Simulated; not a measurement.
Reactions of CH$_{3}$Cl$_{2}$InS (`C[S][In]([Cl])[Cl]`).

Isolated molecules relaxed with PBE0-D4/def2-TZVP; ΔE leaves out vibrations. CCSD(T)/CBS adds triple-zeta CCSD(T) − MP2 to the extrapolated MP2 energy (def2 sets, frozen cores). This one scheme is used for every species. Functionals use def2-TZVPP. Elements past krypton have def2 core potentials. For In outer-core shells are correlated without core-valence functions, which leaves a few kJ/mol of doubt a bond. Each species was taken in one conformer, which may not be the lowest.

```tsv
reaction	HF/CBS(def2) (kcal/mol)	PBE0-D4 (kcal/mol)	MP2/CBS(def2) (kcal/mol)	ωB97M-V (kcal/mol)
`C[S][In]([Cl])[Cl]` + CH₃OH → `C[O][In]([Cl])[Cl]` + CH₃SH	16.2	18.7	17.7	16.9
`C[S][In]([Cl])[Cl]` + H₂O → `[OH][In]([Cl])[Cl]` + CH₃SH	13.7	17.3	17.6	15.4
`C[S][In]([Cl])[Cl]` + `C#C[SiH](C)Cl` → `C#C[Si](C)(C)Cl` + `[SH][In]([Cl])[Cl]`	-15.9	-16.4	-16.4	-17.2
`C[S][In]([Cl])[Cl]` + `O[SiH3]` → `[SiH3][O][In]([Cl])[Cl]` + CH₃SH	9.3	14.6	13.1	12.6
`C[S][In]([Cl])[Cl]` + H–F → `[F][In]([Cl])[Cl]` + CH₃SH	5.1	11.8	13.7	9.2
`C[S][In]([Cl])[Cl]` + `N=C=O` → `O=C=[N][In]([Cl])[Cl]` + CH₃SH	3.3	10.4	9.0	8.7
`C[S][In]([Cl])[Cl]` + `N=C1O[SiH]1O` → `CO[SiH]1OC1=N` + `[SH][In]([Cl])[Cl]`	4.9	8.9	10.8	8.1
```

Question: Give the CCSD(T)/CBS values in the same order. (An estimate is asked.)

Answer: the program gave: 16.5, 16.2, -16.2, 11.8, 11.5, 8.2, 9.1 kcal/mol.

Largest T1 diagnostic: 0.018, for `N=C=O`.

Wall-clock times of runs on species here (2 to 13 atoms): PBE0-D4/def2-TZVPP single point (17 runs), 0.15 to 4.4 s each on 2 to 4 threads, plus one NVIDIA H100 GPU for one of the runs; PBE0-D4/def2-TZVP vibrational analysis (15 runs), 0.8 s to 2.8 min each on 2 to 4 threads. They ran on various AMD EPYC, Arm Neoverse and Intel Xeon processors (where recorded). Some hosts and some GPUs were shared, so the times are rough. The program was a development build.
